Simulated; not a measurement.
The fermium ion Fm+ is in [Rn] 5f12 7s1. All-electron calculation, scalar-relativistic Kohn-Sham, LDA (Slater exchange, Perdew-Wang correlation), spin-polarised, spherical densities, finite nucleus; Fermi nuclear charge, rms radius of each element as measured or else 0.836 A^(1/3) + 0.57 fm. Program: a radial shooting solver on a logarithmic mesh with Libxc functionals. Open shells are filled with parallel spins first. One electron is removed from 7s, 6s, 6p, 5f in turn, with full relaxation. Which removal costs least, and what does each cost?

Answer. 7s 13.089 eV; 5f 18.194 eV; 6p 37.183 eV; 6s 72.773 eV. The 7s electron leaves first.

Timing: 5 timed runs behind this needed 0.71 to 0.76 s of wall time each (median 0.74 s), on one thread (processor not recorded).
